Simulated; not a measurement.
Question: The mean radii <r> (bohr) of the occupied orbitals of an atom or ion are listed with their occupations. Method: Dirac Kohn-Sham, BLYP, spin-unpolarised, spherical densities, point nucleus; computed with a radial shooting solver on a logarithmic mesh with Libxc functionals.

| orbital | occ. | <r> |
|---|---|---|
| 1s1/2 | 2 | 0.01216 |
| 2s1/2 | 2 | 0.05020 |
| 2p1/2 | 2 | 0.04023 |
| 2p3/2 | 4 | 0.05148 |
| 3s1/2 | 2 | 0.1313 |
| 3p1/2 | 2 | 0.1228 |
| 3p3/2 | 4 | 0.1430 |
| 3d3/2 | 4 | 0.1227 |
| 3d5/2 | 6 | 0.1285 |
| 4s1/2 | 2 | 0.2835 |
| 4p1/2 | 2 | 0.2808 |
| 4p3/2 | 4 | 0.3193 |
| 4d3/2 | 4 | 0.3133 |
| 4d5/2 | 6 | 0.3244 |
| 4f5/2 | 6 | 0.3076 |
| 4f7/2 | 8 | 0.3129 |
| 5s1/2 | 2 | 0.5778 |
| 5p1/2 | 2 | 0.5962 |
| 5p3/2 | 4 | 0.6775 |
| 5d3/2 | 4 | 0.7429 |
| 5d5/2 | 6 | 0.7709 |
| 6s1/2 | 2 | 1.279 |
| 6p1/2 | 2 | 1.431 |
| 6p3/2 | 4 | 1.717 |
| 5f5/2 | 6 | 1.139 |
| 5f7/2 | 5 | 1.188 |
| 7s1/2 | 1 | 3.532 |

Name the element and its charge. Open shells, if any, fill j = l - 1/2 first.

Answer: Z = 99, einsteinium, charge +1: Es+ in [Rn] 5f11 7s1. The 1s radius gives Z: for a bare nucleus <r> = (2 gamma + 1)/(2Z) with gamma = sqrt(1 - (Z/c)^2), 0.01203 bohr for Z = 99, and screening makes it slightly larger (0.01216 here). The occupations add up to 98, and the charge is Z minus that.

The calculation behind this took 0.29 s (wall time) on one thread (processor not recorded).
